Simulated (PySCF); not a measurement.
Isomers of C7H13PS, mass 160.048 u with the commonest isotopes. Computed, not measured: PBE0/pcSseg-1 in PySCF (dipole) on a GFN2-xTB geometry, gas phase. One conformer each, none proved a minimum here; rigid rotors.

Question: Order these by radius of gyration √(Σ m r²/M), smallest first.
A. `[CH3:1][C:2]1=[C:3]([CH3:4])[CH2:5][P:6]([CH3:7])(=[S:8])[CH2:9]1` with C2–C3–C5–P6 -19°, C3–C5–P6–C7 -81°, C5–P6–C9–C2 -24°, C1–C2–C9–P6 -162°
B. `[CH2:1]=[CH:2][P:3]1(=[S:4])[CH2:5][CH2:6][CH2:7][CH2:8][CH2:9]1` with C1–C2–P3–S4 0°, C2–P3–C5–C6 165°, P3–C5–C6–C7 -63°, C5–C6–C7–C8 65°, C6–C7–C8–C9 -65°
C. `[CH3:1][C:2]1=[C:3]([CH3:4])[P@@:5]([CH3:6])(=[S:7])[CH2:8][CH2:9]1` with C2–C3–P5–C6 98°, C3–P5–C8–C9 18°, P5–C8–C9–C2 -22°, C1–C2–C9–C8 -165°
D. `[CH3:1][CH2:2][C:3]1=[CH:4][CH2:5][P@@:6]([CH3:7])(=[S:8])[CH2:9]1` with C1–C2–C3–C4 101°, C3–C4–C5–P6 18°, C4–C5–P6–C7 82°, C5–P6–C9–C3 23°, C2–C3–C9–P6 161°
E. `[CH2:1]=[CH:2][C@@H:3]1[C@@H:4]([CH3:5])[CH2:6][P@@:7]1([CH3:8])=[S:9]` with C1–C2–C3–C4 -150°, C2–C3–C4–C5 97°, C3–C4–C6–P7 18°, C4–C6–P7–C8 89°, C2–C3–P7–C6 137°
F. `[CH:1]#[C:2][CH2:3][P:4]([CH2:5][CH3:6])[CH2:7][S:8][CH3:9]` with C2–C3–P4–C5 52°, C3–P4–C5–C6 -178°, C3–P4–C7–S8 -177°, P4–C7–S8–C9 64°

Answer: B (2.125 Å), C (2.169 Å), E (2.226 Å), A (2.268 Å), D (2.330 Å), F (2.358 Å).

Question: Order these by rotational constant C, largest first.
A. `[CH2:1]=[CH:2][C@@H:3]1[C@@H:4]([CH3:5])[CH2:6][P@@:7]1([CH3:8])=[S:9]` with C1–C2–C3–C4 -150°, C2–C3–C4–C5 97°, C3–C4–C6–P7 18°, C4–C6–P7–C8 89°, C2–C3–P7–C6 137°
B. `[CH3:1][C:2]1=[C:3]([CH3:4])[CH2:5][P:6]([CH3:7])(=[S:8])[CH2:9]1` with C2–C3–C5–P6 -19°, C3–C5–P6–C7 -81°, C5–P6–C9–C2 -24°, C1–C2–C9–P6 -162°
C. `[CH3:1][C:2]1=[C:3]([CH3:4])[P@@:5]([CH3:6])(=[S:7])[CH2:8][CH2:9]1` with C2–C3–P5–C6 98°, C3–P5–C8–C9 18°, P5–C8–C9–C2 -22°, C1–C2–C9–C8 -165°
D. `[CH3:1][CH2:2][C:3]1=[CH:4][CH2:5][P@@:6]([CH3:7])(=[S:8])[CH2:9]1` with C1–C2–C3–C4 101°, C3–C4–C5–P6 18°, C4–C5–P6–C7 82°, C5–P6–C9–C3 23°, C2–C3–C9–P6 161°
E. `[CH2:1]=[CH:2][P:3]1(=[S:4])[CH2:5][CH2:6][CH2:7][CH2:8][CH2:9]1` with C1–C2–P3–S4 0°, C2–P3–C5–C6 165°, P3–C5–C6–C7 -63°, C5–C6–C7–C8 65°, C6–C7–C8–C9 -65°

Answer: E (829.8 MHz), C (769.9 MHz), A (744.3 MHz), B (688.1 MHz), D (652.7 MHz).

Question: Order these by dipole moment, smallest first.
A. `[CH3:1][CH2:2][C:3]1=[CH:4][CH2:5][P@@:6]([CH3:7])(=[S:8])[CH2:9]1` with C1–C2–C3–C4 101°, C3–C4–C5–P6 18°, C4–C5–P6–C7 82°, C5–P6–C9–C3 23°, C2–C3–C9–P6 161°
B. `[CH2:1]=[CH:2][P:3]1(=[S:4])[CH2:5][CH2:6][CH2:7][CH2:8][CH2:9]1` with C1–C2–P3–S4 0°, C2–P3–C5–C6 165°, P3–C5–C6–C7 -63°, C5–C6–C7–C8 65°, C6–C7–C8–C9 -65°
C. `[CH2:1]=[CH:2][C@@H:3]1[C@@H:4]([CH3:5])[CH2:6][P@@:7]1([CH3:8])=[S:9]` with C1–C2–C3–C4 -150°, C2–C3–C4–C5 97°, C3–C4–C6–P7 18°, C4–C6–P7–C8 89°, C2–C3–P7–C6 137°
D. `[CH:1]#[C:2][CH2:3][P:4]([CH2:5][CH3:6])[CH2:7][S:8][CH3:9]` with C2–C3–P4–C5 52°, C3–P4–C5–C6 -178°, C3–P4–C7–S8 -177°, P4–C7–S8–C9 64°
E. `[CH3:1][C:2]1=[C:3]([CH3:4])[CH2:5][P:6]([CH3:7])(=[S:8])[CH2:9]1` with C2–C3–C5–P6 -19°, C3–C5–P6–C7 -81°, C5–P6–C9–C2 -24°, C1–C2–C9–P6 -162°

Answer: D (1.08 D), B (4.30 D), C (4.68 D), A (5.19 D), E (5.36 D).

```tsv
SMILES	point group	Ia (u·Å²)	Ib (u·Å²)	Ic (u·Å²)	κ	μa (D)	μb (D)	μc (D)
CC1=C(C)CP(C)(=S)C1	Cs	240.86	671.35	734.50	-0.91	5.01	0.00	1.91
C=CP1(=S)CCCCC1	Cs	273.68	562.88	609.05	-0.87	1.39	4.07	0.01
CCC1=CC[P@@](C)(=S)C1	C1	212.54	750.64	774.32	-0.98	4.88	0.01	1.76
C#CCP(CC)CSC	C1	326.75	676.44	776.49	-0.79	0.71	0.25	0.78
C=C[C@@H]1[C@@H](C)C[P@@]1(C)=S	C1	368.98	537.88	679.03	-0.38	3.78	0.78	2.65
CC1=C(C)[P@@](C)(=S)CC1	C1	283.40	565.65	656.40	-0.76	4.74	1.53	2.14
```

Run times: 6 timed runs behind this (PBE0/pcSseg-1 NMR shielding; inputs of 22 atoms) took 90 s to 3.2 min of wall time each (median 2.2 min), on one thread of Arm Neoverse N1 (where recorded). Some hosts were shared with other jobs, which can slow a run.
